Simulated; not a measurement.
`COC(F)(F)CF` + `[OH][AlH][OH]` → `[OH][AlH][O]CF` + `COC(F)F`  (substitution at a C–C bond)

Computed with an electronic-structure code on PBE0-D4/def2-TZVP structures; ΔE is electronic, products minus reactants. CBS: MP2 limit from def2 TZ/QZ plus the TZ coupled-cluster correction, frozen cores. This one scheme is used for every species. DFT in def2-TZVPP. Each species was taken in one conformer, which may not be the lowest.

`COC(F)(F)CF`:

Z-matrix (Å, degrees):
```
C
O 1 1.425
H 1 1.091 2 110.8
H 1 1.091 2 110.8 3 122.3
H 1 1.087 2 105.7 3 -118.8
C 2 1.347 1 116.0 3 -61.1
F 6 1.358 2 111.5 1 58.5
F 6 1.358 2 111.5 1 -58.6
C 6 1.515 2 108.0 1 180.0
F 9 1.366 6 110.0 2 179.8
H 9 1.092 6 108.7 2 59.8
H 9 1.092 6 108.7 2 -60.3
```

`[OH][AlH][OH]`:

```xyz
6

O    -0.716    0.518    1.224
Al    0.093    0.511   -0.262
O     0.649   -0.888   -1.034
H    -0.932   -0.244    1.757
H     0.343    1.886   -0.967
H     0.563   -1.784   -0.717
```

`[OH][AlH][O]CF`:

Z-matrix (Å, degrees):
```
C
F 1 1.394
O 1 1.353 2 110.9
H 1 1.096 2 106.2 3 120.9
H 1 1.096 2 106.2 3 -120.9
Al 3 1.702 1 135.5 2 -0.1
O 6 1.687 3 123.0 1 -0.1
H 6 1.563 3 116.5 1 180.0
H 7 0.957 6 120.9 3 0.1
```

`COC(F)F`:

```xyz
9

C     0.410    1.117   -0.100
O     0.721   -0.219    0.252
C    -0.326   -1.066    0.164
F    -0.673   -1.285   -1.133
F     0.059   -2.238    0.678
H    -0.429    1.494    0.496
H     1.297    1.707    0.117
H     0.167    1.199   -1.162
H    -1.225   -0.709    0.686
```

Problem. Is it downhill or uphill in electronic energy at CCSD(T)/CBS, and by how much? (Estimate.)

Solution. The calculation gave: Uphill: ΔE = +28.7 kJ/mol.

Problem. What do these levels give: r2SCAN-D4, B2PLYP, BLYP, r2SCAN, r2SCAN0, CAM-B3LYP, LC-ωPBE, HF/def2-SVP, MP2/def2-SVP, CCSD(T)/def2-SVP, HF/def2-TZVPP, HF/CBS(def2)? (Estimate.)

Solution. Computed: r2SCAN-D4 21.9, B2PLYP 19.3, BLYP 12.5, r2SCAN 21.5, r2SCAN0 22.3, CAM-B3LYP 18.8, LC-ωPBE 22.9, HF/def2-SVP 4.8, MP2/def2-SVP 18.7, CCSD(T)/def2-SVP 16.2, HF/def2-TZVPP 13.6, HF/CBS(def2) 13.8 kJ/mol.

Largest T1 diagnostic among the species: 0.013.

At CCSD(T), def2-SVP lies −12.5 kJ/mol from the extrapolated value and def2-TZVPP −5.0 kJ/mol. Leaving LDA and LC-ωPBE aside and taking each functional with its dispersion term where it has one, the values, not all of them listed here, spread over 9.7 kJ/mol, from BLYP-D4 to ωB97M-V. LDA lies +5.8 kJ/mol from PBE without D4. From BLYP to BHLYP (50 % exact exchange), in def2-TZVPP and without D4, ΔE moves by +5.0 kJ/mol.

Wall-clock times of runs on species here (6 to 12 atoms): BLYP-D4/def2-TZVPP single point (4 runs), 0.4 to 2.5 s each on 2 to 4 threads; PBE0-D4/def2-TZVPP single point (4 runs), 0.45 to 3.3 s each on 2 to 4 threads; CCSD(T)/def2-SVP single point (4 runs), 0.3 to 7 s each on 2 to 4 threads; B97M-V/def2-TZVPP single point (4 runs), 1.1 to 12 s each on 2 to 4 threads; PBE0-D4/def2-TZVP relaxation (4 runs), 2.6 to 45 s each on 2 to 4 threads, plus one NVIDIA H100 GPU for one of the runs; PBE0-D4/def2-TZVP vibrational analysis (4 runs), 11 s to 2.4 min each on 2 to 4 threads, plus one NVIDIA H100 GPU for one of the runs. They ran on various AMD EPYC, Arm Neoverse and Intel Xeon processors. The hosts and some GPUs were shared, so the times are rough. The program was a development build.
